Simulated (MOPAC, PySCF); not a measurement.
C9H6O, SMILES `O=C1C=c2c(=C1)cccc2`, neutral singlet in the gas phase. 

Cartesian coordinates (Å):
SMILES: c1cccc2=CC(C=c21)=O
```xyz
16

O      3.7248    -0.2058    -0.2625
C      2.5071    -0.1385    -0.1767
C      1.5510    -1.2977    -0.0210
C      0.2905    -0.7740     0.0347
C     -1.0065    -1.3971     0.1768
C     -2.1275    -0.6121     0.2031
C     -2.0550     0.8431     0.0917
C     -0.8621     1.5004    -0.0451
C      0.3658     0.7377    -0.0810
C      1.6715     1.1197    -0.2062
H      1.8653    -2.3464     0.0320
H     -1.0755    -2.4920     0.2617
H     -3.1201    -1.0755     0.3109
H     -2.9960     1.4134     0.1203
H     -0.8218     2.5968    -0.1280
H      2.0884     2.1280    -0.3107
```
Charge 0, spin multiplicity 1.

All levels are single points at this geometry (PBE-D3(BJ)/def2-SVP); Pople sets use spherical d functions. Orbital energies aren't observables, and empty levels follow the basis.

PM3 in MOPAC gives dipole (D) = 3.27.

Task: Estimate the dipole (D) from each of these levels: PBE-D3(BJ)/def2-TZVP in PySCF; M06-2X/6-31G* in PySCF; PBE/6-31G* in PySCF; SVWN5/6-31G* in PySCF; AM1 in MOPAC.

Result: 
```csv
level,dipole (D)
PBE-D3(BJ)/def2-TZVP in PySCF,3.97
M06-2X/6-31G* in PySCF,3.90
PBE/6-31G* in PySCF,3.71
SVWN5/6-31G* in PySCF,3.81
AM1 in MOPAC,3.45
```
